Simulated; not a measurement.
Results of a calculation; reference values are marked as such.
Ca3+, 17 electrons, occupied as [Ne] 3s2 3p4 4p1 (not the ground configuration).

Level of theory: non-relativistic Kohn-Sham, PBEsol, spin-unpolarised, spherical densities, point nucleus (a radial shooting solver on a logarithmic mesh with Libxc functionals).

Energy parts (Ry):
total: -1344.77200
kinetic: 1343.41348
electron-nucleus: -3132.82853
Hartree: 511.69795
exchange-correlation: -67.05490

Orbitals (lengths in bohr, moments of r in powers of bohr; r(90%) holds 90 % of the orbital's charge):
orbital,occ.,eigenvalue (Ry),<r^4>,r(90%)
1s,2,-291.9224,0.0001662,0.138
2s,2,-33.60452,0.04473,0.570
2p,6,-28.04639,0.03674,0.541
3s,2,-6.39915,3.075,1.64
3p,4,-4.96777,4.169,1.77
4p,1,-1.63560,159.2,4.39

The highest occupied level is 4p at -22.254 eV. The density falls to 0.001 e/bohr^3 at r = 4.06 bohr. Virial ratio -V/T = 2.00101. The electron density at the nucleus is 5317 e/bohr^3.

Timing: the calculation behind this took 0.07 s on one thread (processor not recorded).
